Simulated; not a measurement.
C3H9ClO3Sn⁺, that is SnCl(OMe)3 with one electron fewer. The state is a doublet with charge 1. Geometry PBE0-D4/def2-SVP, that of the neutral singlet; atoms count from 1.

```xyz
17

Sn   -0.0058   -0.0061   -0.0180
Cl    0.1531   -1.6319   -1.7017
O     0.7701    1.6693   -0.6729
C     0.3952    2.2038   -1.9198
H     0.4878    1.4732   -2.7442
H     1.0714    3.0454   -2.1400
H    -0.6393    2.5922   -1.9165
O     0.9752   -0.6232    1.5619
C     2.2975   -1.0936    1.4527
H     2.4085   -1.8843    0.6881
H     2.5804   -1.5258    2.4259
H     3.0130   -0.2843    1.2200
O    -1.8916    0.2639    0.4406
C    -2.7167   -0.8307    0.7627
H    -2.7091   -1.6151   -0.0164
H    -3.7491   -0.4564    0.8519
H    -2.4404   -1.2965    1.7258
```

In the def2 sets Sn takes a core potential; there is no spin–orbit coupling.

Problem. Estimate the Mulliken populations from the PBE0/def2-TZVP orbitals of the program.

Solution. 
| atom | charge (e) | spin (α − β) |
| --- | --- | --- |
| Sn1 | 1.33 | -0.06 |
| Cl2 | -0.23 | -0.01 |
| O3 | -0.37 | 0.27 |
| C4 | -0.23 | 0.01 |
| H5 | 0.17 | 0.00 |
| H6 | 0.20 | 0.02 |
| H7 | 0.19 | 0.04 |
| O8 | -0.35 | 0.30 |
| C9 | -0.23 | 0.01 |
| H10 | 0.18 | 0.03 |
| H11 | 0.19 | 0.00 |
| H12 | 0.19 | 0.05 |
| O13 | -0.36 | 0.26 |
| C14 | -0.23 | 0.01 |
| H15 | 0.19 | 0.04 |
| H16 | 0.19 | 0.01 |
| H17 | 0.17 | 0.02 |
Mulliken values depend strongly on the basis.

Problem. Where does the spin sit?

Solution. Summed by element: Sn -0.06, Cl -0.01, O 0.82, C 0.03, H 0.22, of 1 unpaired in all. Largest on single atoms: O8 0.30, O3 0.27, O13 0.26.

Problem. And the Mayer bond orders between heavy atoms (over 0.3)?

Solution. Sn1–Cl2 1.07 (2.35 Å); Sn1–O3 0.84 (1.96 Å); Sn1–O8 0.83 (1.96 Å); Sn1–O13 0.85 (1.96 Å); O3–C4 0.95 (1.41 Å); O8–C9 0.96 (1.41 Å); O13–C14 0.96 (1.41 Å).
